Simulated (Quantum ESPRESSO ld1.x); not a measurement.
The numbers below are computed, except where a source is named.
Q: The aim is neutral berkelium in [Rn] 5f9 7s2. What will ld1.x (Quantum ESPRESSO 7.5) do with this input?

```
 &input
    zed=97.0,
    iswitch=1,
    rel=1,
    lsd=1,
    dft='PZ',
    config='[Rn] 5f9 7s2 7s2',
    verbosity='high',
    prefix='ld1',
    max_out_wfc=37,
    file_charge='ld1.rho',
 /
```

A: Refused. The program stops in occ_spin with "wrong occupations": a shell may stand twice only as spin up and down (lsd = 1) or as its two j (rel = 2, l > 0), within their capacities.

Output (excerpt):

```
     Program LD1 v.7.5 starts

 %%%%%%%%%%%%%%%%%%%%%%%%%%%%%%%%%%%%%%%%%%%%%%%%%%%%%%%%%%%%%%%%%%%%%%%%%%%%%%
     Error in routine occ_spin (1):
     wrong occupations
 %%%%%%%%%%%%%%%%%%%%%%%%%%%%%%%%%%%%%%%%%%%%%%%%%%%%%%%%%%%%%%%%%%%%%%%%%%%%%%

     stopping ...
```

Run on one thread of a shared host, so times are rough (Intel(R) Xeon(R) Processor @ 2.60GHz): 0.27 s of CPU time, 0.93 s wall, peak memory 26 MiB.
